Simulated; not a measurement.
Species: the lawrencium ion Lr21+. Configuration: [Hg] 5f2.

All-electron calculation, Dirac Kohn-Sham, relativistic LDA (MacDonald-Vosko exchange, VWN5 correlation), spin-unpolarised, spherical densities, finite nucleus; open shells fill j = l - 1/2 first; Fermi nuclear charge, rms radius 5.95 fm (estimated from 0.836 A^(1/3) + 0.57 fm). Program: a radial shooting solver on a logarithmic mesh with Libxc functionals.

Energy parts (hartree):
total: -37453.6572
kinetic: 49058.1625
electron-nucleus: -98254.7531
Hartree: 12192.1793
exchange-correlation: -449.2459

Orbitals (lengths in bohr, moments of r in powers of bohr; r(max) is where P^2 peaks; r(90%) holds 90 % of the orbital's charge):
orbital  occ.  eigenvalue (hartree)    r(max)  r(90%)       <r^4>      <r>
1s1/2       2             -5602.455  0.006544  0.0216   1.069e-07  0.01150
2s1/2       2             -1110.002   0.04069  0.0756  0.00001359  0.04731
2p1/2       2             -1077.194   0.02792  0.0647   7.437e-06  0.03757
2p3/2       4             -830.7239   0.03835  0.0803  0.00001742  0.04935
3s1/2       2             -303.8247    0.1157   0.184   0.0004817   0.1239
3p1/2       2             -288.3938    0.1061   0.176   0.0003975   0.1154
3p3/2       4             -229.8361    0.1265   0.205   0.0007353   0.1364
3d3/2       4             -205.7290   0.09626   0.182   0.0004502   0.1167
3d5/2       6             -194.6707    0.1015   0.189   0.0005318   0.1227
4s1/2       2             -95.42224    0.2558   0.381    0.009197   0.2662
4p1/2       2             -88.13836    0.2505   0.381    0.009045   0.2625
4p3/2       4             -71.92075    0.2886   0.435     0.01549   0.3018
4d3/2       4             -60.47689    0.2745   0.434     0.01511   0.2941
4d5/2       6             -57.62248    0.2849   0.450     0.01734   0.3052
4f5/2       6             -42.50784    0.2353   0.436     0.01516   0.2854
4f7/2       8             -41.69132    0.2397   0.443     0.01616   0.2906
5s1/2       2             -35.58429    0.5129   0.741      0.1337   0.5280
5p1/2       2             -32.44725    0.5204   0.762      0.1482   0.5391
5p3/2       4             -27.82978    0.5909   0.860      0.2408   0.6104
5d3/2       4             -23.11738    0.6136   0.918      0.3084   0.6432
5d5/2       6             -22.37085    0.6335   0.946      0.3471   0.6632
6s1/2       2             -17.33744    0.9627    1.33       1.427   0.9668
5f5/2       2             -16.69509    0.6791    1.07      0.5508   0.7324
5f7/2       0             -16.52027    0.6885    1.08      0.5771   0.7417
6p1/2       0             -16.01879    0.9976    1.39       1.669    1.003
6p3/2       0             -14.45466     1.109    1.53       2.447    1.106
7s1/2       0             -10.37310     1.618    2.13       9.429    1.557

The highest occupied level is 5f5/2 at -454.30 eV. The electron density at the nucleus is 1.543e+07 e/bohr^3.

Time and hardware: the calculation behind this took 0.17 s (wall time) on one thread (processor not recorded).
